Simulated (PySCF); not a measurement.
NMR data simulated for an unnamed compound:

¹H NMR (600 MHz, computed): δ 7.32 (m, 1H), 7.08 (m, 1H), 4.76 (s, 3H), 4.51 (s, 2H), 3.13 (s, 3H).

¹³C{¹H} NMR (computed): δ 149.8 (CH), 139.7 (CH), 139.4 (C), 67.1 (CH2), 56.5 (CH3).

Single conformer, relativity neglected, no solvent model, equivalent nuclei averaged. Coordinates at the PBE0-D3(BJ)/def2-SVP level; shielding tensors at CAM-B3LYP/pcSseg-1 (GIAO); PySCF 2.14.

Shifts are taken against calculated references (same method and geometry level): TMS for ¹H (σref 31.33), ¹³C (σref 182.45).

Task: Which of these does the molecule contain: a Si–H bond, a heteroaromatic ring, a non-aromatic C=C double bond, a methoxy group, a three-membered ring, a nitrile?

Result: 
- A Si–H bond: yes (δH 4.76 (s)).
- A heteroaromatic ring: yes.
- A non-aromatic C=C double bond: no.
- A methoxy group: yes (δC 56.5; δH 3.13 (s)).
- A three-membered ring: no.
- A nitrile: no.

The data belong to SMILES n1([SiH3])c(COC)cnc1, C5H10N2OSi; they needn't prove each group on their own.

Carbon signals by region: 3 in the sp2 and nitrile region (100–160 ppm), 2 at 50–100 ppm.

Shifts are as computed, not scaled to solution data. Of 1211 compounds with measured shifts, 218 miss one by over three times the rms of a fit or turn the order of signals round; such compounds aren't used in these exercises. Multiplicities follow the n + 1 count of equivalent neighbours, as no J values were calculated; m marks all less simple cases, F and P coupling included.

Timing: the CAM-B3LYP/pcSseg-1 NMR shielding run behind this (19 atoms in its input) needed 85 s of wall time on one thread of Arm Neoverse N1, with a peak memory of 1.1 GiB. The host was shared, so the time is rough.
